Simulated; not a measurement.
Results at the PBE0-D4/def2-TZVP geometry: ideal-gas entropy at 298 K and 1 bar (rigid rotor, harmonic PBE0-D4/def2-TZVP) 334 J/(mol·K); size of the dipole moment (PBE/def2-TZVPP) 1.59 D; zero-point energy (PBE0-D4/def2-TZVP) 124.0 kJ/mol.

Each molecule was computed in one conformer, which needn't be the lowest.

Q: Which molecule gave them?
A. `[CH3][In][OH]`•
B. `F[SiH2]`•
C. `O[SiH]O[SiH3]`•
D. `C[O][Al][CH3]`•

A: A. The others give `C[O][Al][CH3]`•: 355, 1.20, 201.2; `O[SiH]O[SiH3]`•: 369, 1.27, 136.0; `F[SiH2]`•: 250, 1.09, 46.0.

Wall-clock times of runs on species here: PBE0-D4/def2-TZVP vibrational analysis (4 runs), 20 s to 2.4 min each. They ran on 2 to 4 threads of AMD EPYC 7R13 (where recorded). Some shared hosts; development build.
